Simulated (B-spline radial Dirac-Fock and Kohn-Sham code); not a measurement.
**Levels of muonic ¹⁶⁴Dy**

Nucleus: ¹⁶⁴Dy, Gaussian distribution, rms radius 5.2218 fm (measured, Angeli and Marinova 2013).

Calculated with an atomic code on a B-spline grid, using the Dirac equation of a negative muon with reduced mass in the field of a spherical finite nucleus, with the Uehling potential to all orders; nuclear polarisation, deformation, hyperfine structure, self-energy, higher-order vacuum polarisation, relativistic recoil and electron screening are left out. For strongly deformed nuclei the low levels mix with nuclear rotations, which this model lacks.

| level | binding (keV) | point nucleus, no QED (keV) | vacuum polarisation (keV) | ⟨r⟩ (fm) |
| --- | --- | --- | --- | --- |
| 1s1/2 | 7911 | 13050 | 52.864 | 8.9 |
| 2s1/2 | 2509 | 3315 | 13.413 | 28.2 |
| 2p1/2 | 3152 | 3315 | 20.118 | 18.8 |
| 2p3/2 | 3045 | 3107 | 18.500 | 19.6 |
| 3s1/2 | 1199 | 1450 | 4.911 | 59.2 |
| 3p1/2 | 1394 | 1450 | 6.505 | 47.2 |
| 3p3/2 | 1366 | 1388 | 6.135 | 48.2 |
| 3d3/2 | 1393 | 1388 | 5.797 | 39.4 |
| 3d5/2 | 1375 | 1370 | 5.541 | 40.2 |

Question: By how much does the finite nuclear size lower the 1s binding energy?

Answer: By 5195 keV, 39.80 % of the point-nucleus value (point value plus vacuum polarisation less the binding energy). The 1s orbit has ⟨r⟩ = 8.9 fm.
